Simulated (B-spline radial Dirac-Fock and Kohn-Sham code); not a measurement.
Z = 117 (tennessine), transition energy 427 keV. Method: a Dirac-Hartree-Slater potential of the neutral atom with a Latter tail (no hole, which puts coefficients of high multipoles low close above an edge), finite nucleus with surface currents. Computed with a B-spline atomic structure program. Subshells that would emit electrons below 1 keV are left out.

**Question.** A pure transition shows α(K) = 0.0268, L1/L2 = 1.76 and L1/L3 = 6.70. What is its multipolarity?
A. E2
B. E1
C. E4
D. M2
E. E3
F. M1
G. M4
H. M3

**Answer.** B. For comparison, α(K), L1/L2, L1/L3 are E2 0.0945, 0.336, 2.54; E3 0.184, 0.240, 2.89; E4 0.293, 0.201, 2.72; M1 2.92, 3.75, 806; M2 4.32, 4.07, 20.1; M3 5.08, 3.26, 3.63; M4 6.09, 2.71, 1.46.
